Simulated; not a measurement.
The numbers below are computed, except where a source is named.
Species: the radium ion Ra19+. Configuration: [Xe] 4f14 5d1. Level of theory: scalar-relativistic Kohn-Sham, XLYP, spin-unpolarised, spherical densities, point nucleus (a radial shooting solver on a logarithmic mesh with Libxc functionals).

Unscreened Slater integrals over Kohn-Sham orbitals (hartree).

integral     value
F0(5d,5d)   1.0511
F2(5d,5d)  0.56241
F4(5d,5d)  0.38829
F0(5d,5p)   1.1041
F2(5d,5p)  0.58625
G1(5d,5p)  0.73437
G3(5d,5p)  0.46799
F0(5d,5s)   1.1442
G2(5d,5s)  0.53125
F0(5d,4f)   1.3120
F2(5d,4f)  0.38661
F4(5d,4f)  0.19479
G1(5d,4f)  0.11550
G3(5d,4f)  0.12172
G5(5d,4f)  0.10193
F0(5p,5p)   1.1698
F2(5p,5p)  0.63451
F0(5p,5s)   1.2209
G1(5p,5s)  0.81957
F0(5p,4f)   1.4287
F2(5p,4f)  0.46483
G2(5p,4f)  0.14983
G4(5p,4f)  0.13719
F0(5s,5s)   1.2831
F0(5s,4f)   1.5392
G3(5s,4f)  0.18624
F0(4f,4f)   2.3855
F2(4f,4f)   1.2260
F4(4f,4f)  0.79052
F6(4f,4f)  0.57525

Derived for the open shells (J is the average intra-shell exchange parameter used in DFT+U). 5d: Racah B = F2/49 - 5 F4/441 = 0.007075 hartree, C = 35 F4/441 = 0.03082 hartree, C/B = 4.36, F4/F2 = 0.690, J = (F2 + F4)/14 = 0.06791 hartree.

Run time: the calculation behind this took 0.17 s of wall time on one thread (processor not recorded).
